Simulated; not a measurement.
Polarisabilities and homonuclear dispersion coefficients (atomic units). Method: non-relativistic Kohn-Sham, LB94 model potential, spin-polarised, spherical densities, point nucleus; open shells are filled with parallel spins first (spin-orbit coupling, left out, can overturn this in heavy ions); computed with a radial shooting solver on a logarithmic mesh with Libxc functionals. Response by self-consistent Sternheimer equations with the Hartree and adiabatic LDA kernel. For heavy and open-shell atoms this level of theory can miss by tens of per cent. "Uncoupled" leaves out the induced potential. Quadrupole and octupole values are given only where no p, d or f shell is open. The Sternheimer factor gamma scales a distant field gradient at the nucleus by 1 - gamma.

[
 {"species": "V+", "configuration": "[Ar] 3d4", "alpha1 (bohr^3)": "11.60", "alpha1, uncoupled": "14.14", "alpha2 (bohr^5)": "-", "alpha3 (bohr^7)": "-", "C6": "43.05", "C8": "-", "Sternheimer gamma": "-", "recommended alpha1": "-"},
 {"species": "Se+", "configuration": "[Ar] 3d10 4s2 4p3", "alpha1 (bohr^3)": "14.21", "alpha1, uncoupled": "21.80", "alpha2 (bohr^5)": "-", "alpha3 (bohr^7)": "-", "C6": "87.19", "C8": "-", "Sternheimer gamma": "-", "recommended alpha1": "-"},
 {"species": "Sn", "configuration": "[Kr] 4d10 5s2 5p2", "alpha1 (bohr^3)": "51.37", "alpha1, uncoupled": "78.75", "alpha2 (bohr^5)": "-", "alpha3 (bohr^7)": "-", "C6": "534.8", "C8": "-", "Sternheimer gamma": "-", "recommended alpha1": "53 +/- 6"},
 {"species": "Ne", "configuration": "[Ne]", "alpha1 (bohr^3)": "2.591", "alpha1, uncoupled": "2.982", "alpha2 (bohr^5)": "7.249", "alpha3 (bohr^7)": "40.84", "C6": "6.104", "C8": "85.24", "Sternheimer gamma": "-9.41", "recommended alpha1": "2.6611 +/- 3e-05"},
 {"species": "F", "configuration": "[He] 2s2 2p5", "alpha1 (bohr^3)": "3.541", "alpha1, uncoupled": "4.171", "alpha2 (bohr^5)": "-", "alpha3 (bohr^7)": "-", "C6": "9.252", "C8": "-", "Sternheimer gamma": "-", "recommended alpha1": "3.74 +/- 0.08"},
 {"species": "Fe", "configuration": "[Ar] 3d6 4s2", "alpha1 (bohr^3)": "47.80", "alpha1, uncoupled": "85.64", "alpha2 (bohr^5)": "-", "alpha3 (bohr^7)": "-", "C6": "380.0", "C8": "-", "Sternheimer gamma": "-", "recommended alpha1": "62 +/- 4"},
 {"species": "He", "configuration": "[He]", "alpha1 (bohr^3)": "1.390", "alpha1, uncoupled": "1.524", "alpha2 (bohr^5)": "2.563", "alpha3 (bohr^7)": "11.08", "C6": "1.468", "C8": "14.70", "Sternheimer gamma": "0.419", "recommended alpha1": "1.38375 +/- 2e-05"},
 {"species": "Ru", "configuration": "[Kr] 4d7 5s1", "alpha1 (bohr^3)": "49.19", "alpha1, uncoupled": "81.37", "alpha2 (bohr^5)": "-", "alpha3 (bohr^7)": "-", "C6": "417.1", "C8": "-", "Sternheimer gamma": "-", "recommended alpha1": "72 +/- 10"}
]

Recommended values: Schwerdtfeger and Nagle, table of static dipole polarisabilities (2023 update), measured or computed.

Beside tabulated values, note that relativity, absent from the non-relativistic runs, is large for the heavy elements.

Cost: 8 timed runs behind this took 0.18 to 5.2 s of wall time each (median 1.4 s), on one thread (processor not recorded).
